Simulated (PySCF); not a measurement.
**SMILES C/C=C/C=C/B(C)C, C7H13B**

Molfile (atoms numbered from 1):
```
C7H13B
     RDKit          3D

 21 20  0  0  0  0  0  0  0  0999 V2000
    4.3819    0.0814    0.4028 C   0  0  0  0  0  0  0  0  0  0  0  0
    2.9826   -0.3813    0.2027 C   0  0  0  0  0  0  0  0  0  0  0  0
    1.8761    0.3313    0.4846 C   0  0  0  0  0  0  0  0  0  0  0  0
    0.5317   -0.1591    0.2718 C   0  0  0  0  0  0  0  0  0  0  0  0
   -0.6071    0.5254    0.5377 C   0  0  0  0  0  0  0  0  0  0  0  0
   -2.0387   -0.0228    0.2781 B   0  0  0  0  0  0  0  0  0  0  0  0
   -2.2489   -1.4752   -0.3143 C   0  0  0  0  0  0  0  0  0  0  0  0
   -3.2981    0.8671    0.5982 C   0  0  0  0  0  0  0  0  0  0  0  0
    4.4215    1.0976    0.8208 H   0  0  0  0  0  0  0  0  0  0  0  0
    4.9398    0.0770   -0.5492 H   0  0  0  0  0  0  0  0  0  0  0  0
    4.9289   -0.5940    1.0826 H   0  0  0  0  0  0  0  0  0  0  0  0
    2.8521   -1.3900   -0.2114 H   0  0  0  0  0  0  0  0  0  0  0  0
    1.9784    1.3424    0.8987 H   0  0  0  0  0  0  0  0  0  0  0  0
    0.4576   -1.1731   -0.1438 H   0  0  0  0  0  0  0  0  0  0  0  0
   -0.4827    1.5365    0.9518 H   0  0  0  0  0  0  0  0  0  0  0  0
   -3.3034   -1.7850   -0.3624 H   0  0  0  0  0  0  0  0  0  0  0  0
   -1.6929   -2.2368    0.2582 H   0  0  0  0  0  0  0  0  0  0  0  0
   -1.8445   -1.5188   -1.3417 H   0  0  0  0  0  0  0  0  0  0  0  0
   -3.8908    0.3693    1.3885 H   0  0  0  0  0  0  0  0  0  0  0  0
   -3.9738    0.9115   -0.2743 H   0  0  0  0  0  0  0  0  0  0  0  0
   -3.0793    1.8929    0.9297 H   0  0  0  0  0  0  0  0  0  0  0  0
  1  2  1  0
  2  3  2  0
  3  4  1  0
  4  5  2  0
  5  6  1  0
  6  7  1  0
  6  8  1  0
  1  9  1  0
  1 10  1  0
  1 11  1  0
  2 12  1  0
  3 13  1  0
  4 14  1  0
  5 15  1  0
  7 16  1  0
  7 17  1  0
  7 18  1  0
  8 19  1  0
  8 20  1  0
  8 21  1  0
M  END
```

Computed, not measured: PySCF, quadratic response CAM-B3LYP/def2-SVPD first hyperpolarisability, Taylor convention, gas phase. Geometry: PBE0-D3(BJ)/def2-SVP.

Give the tensor of the static β(0;0,0) in the axes of these coordinates.

In au, Taylor convention; rows are the first index (the induced dipole):
|  | xx | yy | zz | xy | xz | yz |
| --- | --- | --- | --- | --- | --- | --- |
| x | +1184.6 | -5.1 | +16.9 | +91.3 | +54.3 | -8.9 |
| y | +91.3 | -37.5 | -1.5 | -5.1 | -8.9 | -21.9 |
| z | +54.3 | -21.9 | +7.3 | -8.9 | +16.9 | -1.5 |

Norm of βᵢ = ⅓ Σⱼ (βᵢⱼⱼ + βⱼᵢⱼ + βⱼⱼᵢ): 1198.1 au, hyper-Rayleigh value 496.6 au.

Run time: the PySCF run behind this (21 atoms in its input) needed 89 s of wall time on one thread of Arm Neoverse N1, with a peak memory of 1.2 GiB. The host was shared, so the time is rough.
